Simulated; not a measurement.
A set of 12 reactions (ligand exchange), with CCSD(T)/CBS values in kJ/mol:

| reaction | ΔE |
| --- | --- |
| `CN[SiH2]CN` + `[NH2][AlH2]` → `NC[SiH2][NH][AlH2]` + CH₃NH₂ | -6.8 |
| `O[SiH2]S[SiH](O)O` + `[NH2][GeH2][OH]` → `O[SiH2][NH][GeH2][OH]` + `O[SiH](O)S` | -5.4 |
| `F[SiH2]C1=C[SiH2]1` + `NCF` → `FCN[SiH2]F` + `C1=C[SiH2]1` | -38.1 |
| `O[SiH2]CCl` + HBr → `ClC[SiH2]Br` + H₂O | -2.2 |
| `N[BH][SnH3]` + NH₃ → `[NH2][SnH3]` + `BN` | 8.7 |
| `N[SiH](N)[SiH3]` + `OC(F)(F)F` → `FC(F)(F)O[SiH3]` + `N[SiH2]N` | -92.3 |
| `CBO[SiH](O)F` + PH₃ → `CBP` + `O[SiH](O)F` | 110.2 |
| `OB([SiH3])O[SiH3]` + `[OH][Cd][F]` → `[F][Cd][O][SiH3]` + `OB(O)[SiH3]` | -3.6 |
| `CN(C)[SiH](O)O` + `[NH2][GeH3]` → `O[SiH](O)[NH][GeH3]` + `CNC` | -13.0 |
| `C[SiH2]S[SiH2]Cl` + `N[SiH](O)O` → `C[SiH2]N[SiH](O)O` + `S[SiH2]Cl` | 7.5 |
| `C[SiH2]S[SiH2]Cl` + `BN[SiH3]` → `BN([SiH3])[SiH2]C` + `S[SiH2]Cl` | 17.8 |
| `O[Si@H](Cl)[Si@@H](O)F` + `O[SiH](O)O` → `O[SiH](O)O[SiH](O)Cl` + `O[SiH2]F` | -156.8 |

Gas-phase electronic energies from the program, PBE0-D4/def2-TZVP geometries. CCSD(T)/CBS adds triple-zeta CCSD(T) − MP2 to the extrapolated MP2 energy (def2 sets, frozen cores). This one scheme is used for every species. DFT in def2-TZVPP. B3LYP here is the variant with VWN-RPA as its local correlation; programs differ in this. Elements past krypton have def2 core potentials. For Br, Cd, Ge, Sn outer-core shells are correlated without core-valence functions, which leaves a few kJ/mol of doubt a bond. Scalar relativity is left out up to krypton. Each species was taken in one conformer, which may not be the lowest.

(1) Give the mean, mean absolute and largest difference (level minus CCSD(T)/CBS, kJ/mol) for: PBE-D4, PBE0-D4, B3LYP-D4, ωB97X-V, B2PLYP, r2SCAN, B3LYP, HF/def2-TZVPP, MP2/def2-TZVPP, SCS-MP2/def2-TZVPP, CCSD/def2-TZVPP, CCSD(T)/def2-TZVPP, HF/CBS(def2), MP2/CBS(def2). (Best estimate.)

The largest T1 diagnostic in the set is 0.017, for `[OH][Cd][F]` (customary mark 0.02).

CCSD(T)/CBS is a level of theory with its own doubt, and the functionals carry their triple-zeta basis error, so these figures describe this set and don't rank the functionals.

Results:

(1) Computed: 
```tsv
level	mean	mean absolute	largest
PBE-D4	8.2	10.3	31.4
PBE0-D4	5.3	7.0	20.5
B3LYP-D4	1.7	2.7	7.2
ωB97X-V	0.8	2.4	5.9
B2PLYP	-0.7	3.1	9.3
r2SCAN	2.8	3.6	7.9
B3LYP	0.5	3.6	11.4
HF/def2-TZVPP	-7.8	13.3	-24.5
MP2/def2-TZVPP	-1.2	2.4	-8.2
SCS-MP2/def2-TZVPP	-2.8	5.1	-11.7
CCSD/def2-TZVPP	-1.8	4.3	8.5
CCSD(T)/def2-TZVPP	-0.6	2.7	7.3
HF/CBS(def2)	-8.5	14.3	-27.7
MP2/CBS(def2)	-0.7	3.2	-7.8
```

Wall-clock times of runs on species here (2 to 15 atoms): PBE-D4/def2-TZVPP single point (46 runs), 0.25 to 14 s each on 2 to 4 threads, plus one NVIDIA H100 GPU for 7 of the runs; B3LYP-D4/def2-TZVPP single point (46 runs), 0.25 to 11 s each on 2 to 4 threads, plus one NVIDIA H100 GPU for 7 of the runs; CCSD(T)/def2-TZVPP single point (46 runs), 0.3 s to 20 min each on 2 to 4 threads, plus one NVIDIA H100 GPU for 10 of the runs; PBE0-D4/def2-TZVP vibrational analysis (32 runs), 0.8 s to 3.6 min each on 2 to 4 threads, plus one NVIDIA H100 GPU for one of the runs. They ran on various AMD EPYC, Arm Neoverse and Intel Xeon processors (where recorded). Some hosts and some GPUs were shared, and the program was a development build.
